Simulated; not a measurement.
Exchange energies: the exact (Fock) value of the Kohn-Sham orbitals and density-functional approximations, as 100 (|E| - |E exact|)/|E exact|, negative where the magnitude is too small. Species: F2+ [He] 2s2 2p3; Eu+ [Xe] 4f7 6s1; Cd+ [Kr] 4d10 5s1; Pd [Kr] 4d10. Calculated with a radial shooting solver on a logarithmic mesh with Libxc functionals: non-relativistic Kohn-Sham, PBE, spin-polarised, spherical densities, point nucleus. Every spin shell is full or empty, so the densities are truly spherical. Functionals are evaluated on that one density, not self-consistently.

functional            F2+       Eu+       Cd+        Pd
exact (hartree)  -9.18532  -230.205  -148.651  -138.957
LDA                -10.26     -4.20     -4.92     -4.95
PBE                 -0.85     -0.24     -0.41     -0.36
PBEsol              -4.40     -1.90     -2.28     -2.27
revPBE              -0.06     -0.13     -0.27     -0.22
RPBE                +0.16     -0.09     -0.21     -0.16
PW91                -0.47     +0.17     +0.01     +0.06
OPTX                -0.07     +1.68     +1.21     +1.21
AM05                -8.47     -3.94     -4.57     -4.60
SOGGA               -4.49     -1.91     -2.30     -2.28
EV93                +2.62     -0.28     -0.25     -0.18
revTPSS             -0.17     -0.79     -0.89     -0.84
SCAN                +0.05     +0.22     +0.19     +0.23
r2SCAN              -0.10     -0.04     -0.08     -0.04
Tao-Mo              +0.14     -0.69     -0.78     -0.73
TASK                -2.59     -1.98     -2.25     -2.27

Cost: 4 timed runs behind this took 0.14 to 0.38 s of wall time each, on one thread (processor not recorded).
